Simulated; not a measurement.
Candidate structures and what became of them. TiCl4, drawn as [Cl][Ti]([Cl])([Cl])[Cl]. Multiplicity 1 throughout.

Atoms are numbered as in this geometry, which each start damages in one way:

```xyz
5

Ti    -0.0009     0.0005     0.0019
Cl     1.6991    -0.5494    -1.1287
Cl     0.5852     0.4616     1.9739
Cl    -0.9101     1.6903    -0.8767
Cl    -1.3734    -1.6030     0.0296
```
Charge 0, spin multiplicity 1.

Level of theory: PBE0/def2-TZVP, restricted as run.

```csv
,start,first stationary point,final structure,point group,ΔE (kcal/mol)
A,"every atom displaced at random, sigma 0.10 A",minimum,same bonds,Td,0.0
B,all coordinates scaled by 1.25,minimum,same bonds,Td,0.0
C,bond Ti1-Cl5 stretched by 0.5 A,minimum,same bonds,Td,0.0
D,all coordinates scaled by 0.88,minimum,same bonds,Td,0.0
E,"every atom displaced at random, sigma 0.30 A",minimum,same bonds,Td,0.0
F,"every atom displaced at random, sigma 0.20 A",minimum,same bonds,Td,0.0
G,positions of Ti1 and Cl2 exchanged,minimum,same bonds,Td,0.0
```

ΔE is the electronic energy of the final structure above the lowest one found. Bonds are judged by distance (1.2 times the sum of covalent radii, 1.32 for bridging hydrogen, 1.5 where pieces are held stiffly; atoms across a flat four-ring of two O, N, S or halogen bridges, and doubly bridged s-block atoms, are not joined). A few starts can't show that the lowest structure is among them.
